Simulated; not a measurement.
Reactions of GaH5OSSi (`[OH][GaH][S][SiH3]`).

Isolated molecules relaxed with PBE0-D4/def2-TZVP; ΔE leaves out vibrations. CBS: MP2 limit from def2 TZ/QZ plus the TZ coupled-cluster correction, frozen cores. This one scheme is used for every species, atoms too. For atomizations the MP2-based limit and the directly extrapolated one differ by several kJ/mol either way, and by 10 to 25 for some Ge, Se and Sn compounds, so smaller differences from it don't rank the levels. DFT in def2-TZVPP. Open shells (•) are unrestricted, without spin–orbit coupling. Spin–orbit coupling would lower the free atoms: a little for O, S, Si; clearly for Ga. def2 core potentials past Kr. Bonds to Ga, In, Sn, Te are less sure, by a few kJ/mol each and by 10 to 20 or more in all where they break to atoms, as the def2 sets lack core-valence functions. Scalar relativity is left out up to krypton. Each species was taken in one conformer, which may not be the lowest.

```csv
reaction,revPBE-D4 (kcal/mol),MP2/CBS(def2) (kcal/mol),r2SCAN-D4 (kcal/mol),PBE-D4 (kcal/mol),CCSD(T)/CBS(def2) (kcal/mol)
`[OH][GaH][S][SiH3]` → `[OH][GaH][SH]` + `[SiH2]`,70.8,77.4,76.1,71.8,71.5
`[OH][GaH][S][SiH3]` + `[CH3][InH][SH]` → `[CH3][InH][S][SiH3]` + `[OH][GaH][SH]`,0.1,-0.6,-0.1,0.0,-0.4
`[OH][GaH][S][SiH3]` + `O[CH2][SnH3]` → `[SiH3]O[CH2][SnH3]` + `[OH][GaH][SH]`,-3.1,-5.3,-5.1,-3.2,-5.8
`[OH][GaH][S][SiH3]` + `CC(=N)F` → `C/C(F)=N/[SiH3]` + `[OH][GaH][SH]`,3.4,3.4,2.5,3.4,3.3
`[OH][GaH][S][SiH3]` + `CSBO` → `CSBO[SiH3]` + `[OH][GaH][SH]`,-3.3,-5.5,-5.6,-3.3,-6.1
`[OH][GaH][S][SiH3]` → Ga• + 5 H• + O• + S• + Si•,634.9,663.2,653.5,649.1,655.3
`[OH][GaH][S][SiH3]` + `COC(F)(F)[SiH3]` → `[SiH3][S][GaH][SiH3]` + `COC(O)(F)F`,6.7,11.2,6.7,5.7,8.9
`[OH][GaH][S][SiH3]` + H₂Te → `[SiH3][TeH]` + `[OH][GaH][SH]`,0.8,0.4,0.9,0.2,0.8
`[OH][GaH][S][SiH3]` + H₂S → `[OH][GaH][SH]` + `[SiH3]S`,1.7,2.6,1.5,1.4,2.2
```

Largest T1 diagnostic: 0.014, for `[SiH2]`.

Wall-clock times of runs on species here (3 to 12 atoms): revPBE-D4/def2-TZVPP single point (18 runs), 0.15 to 2.7 s each; PBE-D4/def2-TZVPP single point (18 runs), 0.2 to 3.7 s each; PBE0-D4/def2-TZVPP single point (18 runs), 0.25 to 4.3 s each; PBE0-D4/def2-TZVP relaxation (18 runs), 0.6 to 79 s each; CCSD(T)/def2-TZVPP single point (18 runs), 0.3 s to 3.3 min each; PBE0-D4/def2-TZVP vibrational analysis (18 runs), 0.9 s to 4 min each. They ran on 2 to 4 threads of various Arm Neoverse and Intel Xeon processors (where recorded). Some hosts were shared, and the program was a development build.
